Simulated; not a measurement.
Question: Pu XL, 55 electrons, occupied as [Kr] 4d10 4f9 (the NIST ground configuration). Calculated with a radial shooting solver on a logarithmic mesh with Libxc functionals: Dirac Kohn-Sham, PBE, spin-unpolarised, spherical densities, point nucleus; open shells are shared between the two j in proportion to 2j + 1.

Spin-orbit splittings of the eigenvalues, e(l+1/2) - e(l-1/2), with zeta = 2 splitting/(2l+1) and mean radii in bohr:

shell  occ.  splitting (eV)  zeta (eV)  <r> j=l-1/2  <r> j=l+1/2
2p        6            4268       2846      0.04410      0.05461
3p        6           996.2      664.1       0.1332       0.1518
3d       10           200.0      80.00       0.1307       0.1361
4p        6               ?          ?       0.2975       0.3300
4d       10           54.18      21.67       0.3214       0.3304
4f        9           15.59      4.455       0.3068       0.3108

Estimate the 4p splitting.

Answer: 283.5 eV (zeta = 189.0 eV).

The calculation behind this took 0.17 s (wall time) on one thread (processor not recorded).
